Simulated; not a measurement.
Computed order of ionisation of magnesium. At each step one electron was removed from each of the four highest sub-shells of the ion before, moves of one valence electron (up to charge 6) and the configuration listed by NIST were tried, and the lowest configuration was kept. All-electron calculation, non-relativistic Kohn-Sham, PBE, spin-polarised, spherical densities, point nucleus. Program: a radial shooting solver on a logarithmic mesh with Libxc functionals. Open shells are filled with parallel spins first.

[
 {"species": "Mg", "lowest configuration found": "[Ne] 3s2", "NIST configuration": "same", "margin to the next tried (eV)": "2.708", "IE (eV)": "7.612", "NIST IE (eV)": "7.646", "kind": "exp."},
 {"species": "Mg+", "lowest configuration found": "[Ne] 3s1", "NIST configuration": "same", "margin to the next tried (eV)": "4.393", "IE (eV)": "15.337", "NIST IE (eV)": "15.035", "kind": "exp."},
 {"species": "Mg2+", "lowest configuration found": "[Ne]", "NIST configuration": "same", "margin to the next tried (eV)": "52.792", "IE (eV)": "80.495", "NIST IE (eV)": "80.144", "kind": "exp."},
 {"species": "Mg3+", "lowest configuration found": "[He] 2s2 2p5", "NIST configuration": "same", "margin to the next tried (eV)": "32.526", "IE (eV)": "109.69", "NIST IE (eV)": "109.27", "kind": "semi-emp."},
 {"species": "Mg4+", "lowest configuration found": "[He] 2s2 2p4", "NIST configuration": "same", "margin to the next tried (eV)": "31.755", "IE (eV)": "140.87", "NIST IE (eV)": "141.33", "kind": "semi-emp."},
 {"species": "Mg5+", "lowest configuration found": "[He] 2s2 2p3", "NIST configuration": "same", "margin to the next tried (eV)": "30.514", "IE (eV)": "187.36", "NIST IE (eV)": "186.8", "kind": "semi-emp."},
 {"species": "Mg6+", "lowest configuration found": "[He] 2s2 2p2", "NIST configuration": "same", "margin to the next tried (eV)": "14.071", "IE (eV)": "225.91", "NIST IE (eV)": "225.0", "kind": "semi-emp."},
 {"species": "Mg7+", "lowest configuration found": "[He] 2s2 2p1", "NIST configuration": "same", "margin to the next tried (eV)": "14.536", "IE (eV)": "265.94", "NIST IE (eV)": "265.92", "kind": "semi-emp."},
 {"species": "Mg8+", "lowest configuration found": "[He] 2s2", "NIST configuration": "same", "margin to the next tried (eV)": "15.854", "IE (eV)": "325.33", "NIST IE (eV)": "327.99", "kind": "semi-emp."},
 {"species": "Mg9+", "lowest configuration found": "[He] 2s1", "NIST configuration": "same", "margin to the next tried (eV)": "1314.1", "IE (eV)": "367.72", "NIST IE (eV)": "367.49", "kind": "theory"},
 {"species": "Mg10+", "lowest configuration found": "[He]", "NIST configuration": "same", "margin to the next tried (eV)": "1326.7", "IE (eV)": "1757.5", "NIST IE (eV)": "1761.8", "kind": "theory"}
]

Reference values: NIST Atomic Spectra Database (exp. = measured, semi-emp. = semi-empirical, theory = theoretical value adopted there). Open shells are spherical and high-spin; term and fine-structure splittings are not resolved.

Run times: 12 timed runs behind this took 0.04 to 5.2 s of wall time each (median 0.09 s), on one thread (processor not recorded).
